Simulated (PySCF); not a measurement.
**trans-RuMe2(CO)4: computed shieldings and shifts**

trans-RuMe2(CO)4, C6H6O4Ru.

Geometry:
```
atom   x (Å)   y (Å)   z (Å)
 Ru1  -0.001   0.001   0.004
  C2  -0.038  -0.008   2.219
  H3  -0.526   0.897   2.606
  H4   0.980  -0.048   2.629
  H5  -0.592  -0.879   2.597
  C6   0.033   0.008  -2.211
  H7   0.579   0.883  -2.591
  H8  -0.985   0.038  -2.622
  H9   0.528  -0.895  -2.597
 C10   1.929  -0.016  -0.008
 O11   3.068  -0.027  -0.019
 C12  -1.932   0.017  -0.007
 O13  -3.070   0.025  -0.020
 C14   0.017   1.932   0.017
 O15   0.026   3.070   0.030
 C16  -0.018  -1.930   0.012
 O17  -0.026  -3.068   0.022
```

GIAO calculations in PySCF on the PBE0-D3(BJ)/def2-SVP structure: isolated species, scalar relativity only through the core potential, equivalent atoms averaged; basis pcSseg-1 (def2-TZVP on Ru).

Task: Give the isotropic shieldings (ppm) with PBE0, wB97X-D.

Result: 
```tsv
atoms	environment	PBE0	wB97X-D
O11/O13/O15/O17	oxygen bonded to C	-93.3	-95.4
C10/C12/C14/C16	carbon bonded to O, Ru	-38.9	-40.3
C2/C6	carbon bonded to Ru, 3 H	210.1	213.5
H3/H4/H5/H7/H8/H9	hydrogen on a carbon bonded to Ru	31.53	31.79
HOMO–LUMO gap (eV)	–	5.32	8.76
```

Task: And the chemical shifts, against references computed in the same way?

Result: 
```csv
atoms,"nucleus, reference",PBE0,wB97X-D
O11/O13/O15/O17,"$^{17}$O, H2O",427.8,428.6
C10/C12/C14/C16,"$^{13}$C, TMS",223.3,224.9
C2/C6,"$^{13}$C, TMS",-25.7,-29.0
H3/H4/H5/H7/H8/H9,"$^{1}$H, TMS",-0.27,-0.41
```

Task: Which part of the shielding of O11/O13/O15/O17 depends on the functional?

Result: Diamagnetic: PBE0 402, wB97X-D 402 ppm; paramagnetic: PBE0 -495, wB97X-D -497 ppm. The diamagnetic part, set mainly by inner electrons, hardly moves; the paramagnetic part goes with low-lying magnetically allowed excitations and carries the spread.

Ru is described by an effective core potential, so it has no shielding of its own here; spin–orbit effects on the atoms bonded to it, which can be large, are absent, and the values of these neighbours are rough. Unscaled 17O shifts of doubly bonded oxygen tend to come out too high, by tens of ppm or more. Experimental scales use liquid or dissolved standards, which lie at an offset from isolated H2O (liquid H2O: subtract about 36 ppm).

Wall time of the runs with 17 atoms in the input: wB97X-D/pcSseg-1 Ru:def2-TZVP NMR shielding, 80 s; PBE0/pcSseg-1 Ru:def2-TZVP NMR shielding, 88 s. They ran on one thread of Arm Neoverse V2. The times give a sense of scale, and aren't a controlled comparison. The hosts were shared with other jobs, which can slow a run.
